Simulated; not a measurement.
Question: Species: Ac V. Configuration: [Hg] 6p5. Method: Dirac Kohn-Sham, SOGGA, spin-unpolarised, spherical densities, finite nucleus; open shells are shared between the two j in proportion to 2j + 1; Fermi nuclear charge, rms radius 5.6697 fm; computed with a radial shooting solver on a logarithmic mesh with Libxc functionals. Some entries of the table are withheld. Estimate them.

orbital     occ.  eigenvalue (hartree)  <r> (bohr)  r(max) (bohr)
1s1/2          2             -3923.271     0.01434       0.008620
2s1/2          2             -724.6416     0.05947        0.05106
2p1/2          2             -698.6704     0.04833            (1)
2p3/2          4             -579.3156     0.05815            (2)
3s1/2          2             -181.6358      0.1547         0.1439
3p1/2          2             -169.7025      0.1455         0.1334
3p3/2          4             -142.4522      0.1633         0.1505
3d3/2          4             -123.0835      0.1411         0.1160
3d5/2          6             -117.4586      0.1463         0.1206
4s1/2          2             -46.07840      0.3377         0.3211
4p1/2          2             -40.73447      0.3366            (3)
4p3/2          4             -33.75040      0.3725            (4)
4d3/2          4             -25.10693      0.3710            (5)
4d5/2          6             -23.81163      0.3820            (6)
4f5/2          6             -12.48141      0.3761         0.2998
4f7/2          8             -12.15512      0.3816         0.3042
5s1/2          2             -10.88809      0.7148         0.6751
5p1/2          2              -8.87066      0.7474         0.6975
5p3/2          4              -7.29869      0.8274         0.7697
5d3/2          4              -4.34441      0.9423            (7)
5d5/2          6              -4.11589      0.9713            (8)
6s1/2          2              -2.71452       1.570          1.454
6p1/2    1.66667              -2.13091       1.737          1.589
6p3/2    3.33333              -1.85256       1.923          1.763

Answer: 
(1) 2p1/2 r(max) (bohr): 0.03672
(2) 2p3/2 r(max) (bohr): 0.04527
(3) 4p1/2 r(max) (bohr): 0.3172
(4) 4p3/2 r(max) (bohr): 0.3508
(5) 4d3/2 r(max) (bohr): 0.3393
(6) 4d5/2 r(max) (bohr): 0.3491
(7) 5d3/2 r(max) (bohr): 0.8434
(8) 5d5/2 r(max) (bohr): 0.8679

Time and hardware: the run behind this took 0.21 s of wall time on one thread (processor not recorded).
